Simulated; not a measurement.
The numbers below are computed, except where a source is named.
Dispersion coefficients C6 (hartree bohr^6) between ground-configuration atoms and ions, from the Casimir-Polder integral (3/pi) of alpha_A(iw) alpha_B(iw). Code: a radial shooting solver on a logarithmic mesh with Libxc functionals. Model: non-relativistic Kohn-Sham, exchange-only LDA, spin-polarised, spherical densities, point nucleus. Response by self-consistent Sternheimer equations with the Hartree and adiabatic exchange-only LDA kernel.

| C6 | Ar | K+ | Ca2+ | Sc3+ | Ti4+ | V5+ | Cr6+ | Mn7+ | Fe8+ |
|---|---|---|---|---|---|---|---|---|---|
| Ar | 76.04 |  |  |  |  |  |  |  |  |
| K+ | 43.38 | 25.70 |  |  |  |  |  |  |  |
| Ca2+ | 27.94 | 16.97 | 11.41 |  |  |  |  |  |  |
| Sc3+ | 19.32 | 11.94 | 8.134 | 5.861 |  |  |  |  |  |
| Ti4+ | 14.01 | 8.779 | 6.042 | 4.391 | 3.312 |  |  |  |  |
| V5+ | 10.53 | 6.668 | 4.628 | 3.386 | 2.569 | 2.003 |  |  |  |
| Cr6+ | 8.140 | 5.197 | 3.632 | 2.673 | 2.037 | 1.595 | 1.275 |  |  |
| Mn7+ | 6.433 | 4.136 | 2.907 | 2.149 | 1.646 | 1.293 | 1.037 | 0.8455 |  |
| Fe8+ | 5.179 | 3.349 | 2.365 | 1.756 | 1.350 | 1.064 | 0.8554 | 0.6993 | 0.5797 |

Static polarisabilities (bohr^3): Ar ([Ar]) 12.76, K+ ([Ar]) 5.918, Ca2+ ([Ar]) 3.412, Sc3+ ([Ar]) 2.197, Ti4+ ([Ar]) 1.516, V5+ ([Ar]) 1.098, Cr6+ ([Ar]) 0.8237, Mn7+ ([Ar]) 0.6357, Fe8+ ([Ar]) 0.5018. The combination rule 2 Ca Cb / ((alpha_b/alpha_a) Ca + (alpha_a/alpha_b) Cb) gives 0.8553 for Fe8+-Cr6+, against 0.8554 from the integral.

Timing: 9 timed runs behind this took 0.84 to 0.91 s of wall time each (median 0.86 s), on one thread (processor not recorded).
